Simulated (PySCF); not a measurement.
# SMILES O=Cc1ccc(C(=O)O)cc1, C$_{8}$H$_{6}$O$_{3}$

Geometry:
| atom | x (Å) | y (Å) | z (Å) |
| --- | --- | --- | --- |
| O1 | -3.721 | 0.750 | 1.028 |
| C2 | -3.132 | 0.049 | 0.246 |
| C3 | -1.657 | 0.004 | 0.109 |
| C4 | -1.065 | -0.844 | -0.833 |
| C5 | 0.318 | -0.882 | -0.960 |
| C6 | 1.113 | -0.072 | -0.143 |
| C7 | 2.589 | -0.148 | -0.322 |
| O8 | 3.140 | -0.849 | -1.132 |
| O9 | 3.259 | 0.650 | 0.519 |
| C10 | 0.523 | 0.778 | 0.803 |
| C11 | -0.858 | 0.814 | 0.926 |
| H12 | -3.684 | -0.635 | -0.449 |
| H13 | -1.696 | -1.473 | -1.466 |
| H14 | 0.811 | -1.531 | -1.686 |
| H15 | 4.200 | 0.529 | 0.321 |
| H16 | 1.158 | 1.403 | 1.433 |
| H17 | -1.352 | 1.465 | 1.651 |

Method: PySCF 2.14.0, TDDFT CAM-B3LYP/aug-cc-pVDZ excited states, vertical, gas phase. Geometry: PBE0-D3(BJ)/def2-SVP.

How strongly do the lowest singlets absorb one photon, and two photons of half the energy?

δ for parallel linear polarisation; σ at the peak of a Lorentzian of half width 0.1 eV, single beam; Ω is circular over linear.
| state | E (eV) | f | photon λ (nm) | δ (au) | σ (GM) | Ω | main |
| --- | --- | --- | --- | --- | --- | --- | --- |
| S1 | 3.73 | 0.000 | 664 | <0.1 | 0.00 | – | HOMO−1→LUMO 0.80, HOMO−1→LUMO+5 0.17 |
| S2 | 4.70 | 0.035 | 528 | 0.86 | 0.01 | 0.55 | HOMO→LUMO 0.43, HOMO−2→LUMO 0.43 |
| S3 | 5.00 | 0.001 | 496 | 0.26 | 0.00 | 0.90 | HOMO−3→LUMO 0.75, HOMO−3→LUMO+5 0.16 |
| S4 | 5.09 | 0.413 | 487 | 19.3 | 0.18 | 0.52 | HOMO→LUMO 0.49, HOMO−2→LUMO 0.42 |
| S5 | 6.51 | 0.218 | 381 | 97.8 | 1.52 | 0.86 | HOMO→LUMO+1 0.60, HOMO−2→LUMO+1 0.19 |
| S6 | 6.53 | 0.001 | 380 | 1.37 | 0.02 | 1.50 | HOMO−1→LUMO+1 0.83 |

Among these, the strongest one-photon state is S4, the strongest two-photon state S5, with a dipole change of 0.9 D (relaxed, norm of the difference vector).

The PySCF run behind this (17 atoms in its input) took 2 min of wall time on one thread of Intel Xeon Platinum 8375C. The host was shared, so the time is rough.
